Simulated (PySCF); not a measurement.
The same groups moved round the core (n-butane trifluoromethyl+silyl). Isolated molecules, 0 K electronic values unless said otherwise. One relaxed conformer stands for each flexible species; it need not be the lowest. Strings in code marks are SMILES.

Method: PySCF 2.14.0 with B3LYP-D3(BJ)/def2-TZVP // B3LYP-D3(BJ)/def2-SVP. All candidates: neutral, multiplicity 1. B3LYP has the VWN-RPA correlation part, as in Gaussian. Excitations are Tamm–Dancoff values on a coarser integration grid. The basis has no diffuse functions, so Rydberg states are missing or too high.

| Property | Result |
|---|---|
| brightest of the four lowest singlets (TDA) | 7.94 eV |
| T1 excitation (TDA) | 7.45 eV |
| HOMO | -8.60 eV |

### Question
Identify which member has these values.
A) `CC[C@@H](C[SiH3])C(F)(F)F` (C–C–C–C torsion 173°, C–C–C–Si torsion -63°)
B) `C[C@@H](CC[SiH3])C(F)(F)F` (C–C–C–C torsion -64°, C–C–C–Si torsion -177°)
C) `C[C@H]([C@@H](C)[SiH3])C(F)(F)F` (C–C–C–Si torsion 71°)
D) `CC[C@@](C)([SiH3])C(F)(F)F` (C–C–C–Si torsion 56°)

### Answer
B, `C[C@@H](CC[SiH3])C(F)(F)F` (C–C–C–C torsion -64°, C–C–C–Si torsion -177°). The others give `CC[C@@H](C[SiH3])C(F)(F)F` (C–C–C–C torsion 173°, C–C–C–Si torsion -63°): 8.26 eV, 7.69 eV, -8.82 eV; `CC[C@@](C)([SiH3])C(F)(F)F` (C–C–C–Si torsion 56°): 8.64 eV, 7.45 eV, -8.48 eV; `C[C@H]([C@@H](C)[SiH3])C(F)(F)F` (C–C–C–Si torsion 71°): 8.55 eV, 7.34 eV, -8.32 eV
